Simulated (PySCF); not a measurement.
# Substituent effects on chemical shifts

Parent skeleton `[CH2:1]1[CH2:2][NH:3][SiH2:4][NH:5]1`; one hydrogen on atom 3 is replaced by X. Hydrogens on one atom are averaged.

A single conformation, non-relativistic, fast rotation and ring inversion assumed for equivalent nuclei, in vacuum. σ from GIAO-PBE0/pcSseg-1; coordinates at the PBE0-D3(BJ)/def2-SVP level; PySCF 2.14.0 with density-fitted response routines.

Shifts are taken against calculated references (same method and geometry level): 13C (σ = 184.41 ppm) and 29Si (σ = 351.99 ppm) and 1H (σ = 31.27 ppm) against TMS; 15N (σ = 265.67 ppm) vs NH3.

Parent (X = H): C1 46.9, C2 46.9, N3 18.7, Si4 -23.8, N5 18.7, H(C1) 3.13, H(C2) 3.13, H(Si4) 5.22 ppm. Effects are Δδ = δ(X) − δ(H), positive for deshielding.

Question: Give Δδ (ppm) for X = cPr, iPr, BMe2, nPr, CHO.

Answer: 
```tsv
X	SMILES	C1	C2	N3	Si4	N5	H(C1)	H(C2)	H(Si4)
cPr	C1CN(C2CC2)[SiH2]N1	+0.5	+3.9	+16.3	-7.8	+0.8	+0.07	-0.37	-0.13
iPr	CC(C)N1CCN[SiH2]1	+0.3	+4.7	+30.1	-7.8	+1.8	+0.08	-0.28	-0.01
BMe2	CB(C)N1CCN[SiH2]1	+1.2	+2.4	+103.1	+0.1	+4.6	+0.01	+0.09	+0.10
nPr	CCCN1CCN[SiH2]1	+0.1	+7.1	+19.0	-2.9	+1.2	+0.07	-0.36	-0.10
CHO	O=CN1CCN[SiH2]1	+0.2	-2.4	+115.5	-1.0	+1.7	+0.10	+0.18	+0.07
```

Question: Which position responds most, and to which substituents?

Answer: N3: from +16.3 ppm with cPr to +115.5 ppm with CHO.

Experimental scales use liquid or dissolved standards, which lie at an offset from isolated NH3 (liquid NH3: subtract about 20 ppm).

Timing: 6 timed runs behind this (PBE0/pcSseg-1 NMR shielding; inputs of 13 to 22 atoms) needed 10 s to 2.7 min of wall time each (median 61 s), on one thread of various AMD EPYC, Arm Neoverse and Intel Xeon processors (where recorded). Some hosts were shared, so the times are rough.
